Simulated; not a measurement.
Basis sets compared for Cu(CNMe)(NH2) (C2H5CuN2). Charge 0, multiplicity 1. Geometry r2SCAN-D4/def2-SVP. The program on 2 threads of Arm Neoverse V1 on a shared host; times are rough, and most runs start from earlier orbitals.

```xyz
10

C    -0.108    0.037   -0.026
C    -2.028   -0.464   -1.682
Cu    1.234    0.357    1.097
N    -0.980   -0.200   -0.785
N     2.571    0.706    2.247
H    -1.633   -0.611   -2.700
H    -2.743    0.374   -1.698
H    -2.564   -1.377   -1.380
H     2.806    0.056    2.996
H     3.445    1.121    1.930
```

Another isomer (singlet) lies 0.54 eV lower at PBE0-D4/def2-TZVP; other spin states weren't run for this one.

Binding counts from free atoms (C triplet, Cu doublet, N quartet, H doublet) in the same basis, without a counterpoise term.

```
           level  functions  energy (Eh)  HOMO (eV)  LUMO (eV)  binding per atom (eV)  wall time
 PBE-D4/def2-SVP        112   -1828.3844      -3.45      -1.35                   4.03      2.1 s
PBE0-D4/def2-SVP        112   -1828.3849      -4.50      -0.52                   3.85      2.8 s
```

Task: Estimate the rows for PBE-D4/def2-TZVP (with forces), PBE0-D4/def2-TZVP.

Result: 
```tsv
level	functions	energy (Eh)	HOMO (eV)	LUMO (eV)	binding per atom (eV)	wall time
PBE-D4/def2-TZVP (with forces)	199	-1828.8571	-3.96	-1.66	3.97	4.3 s
PBE0-D4/def2-TZVP	199	-1828.8459	-4.98	-0.78	3.80	6 s
```
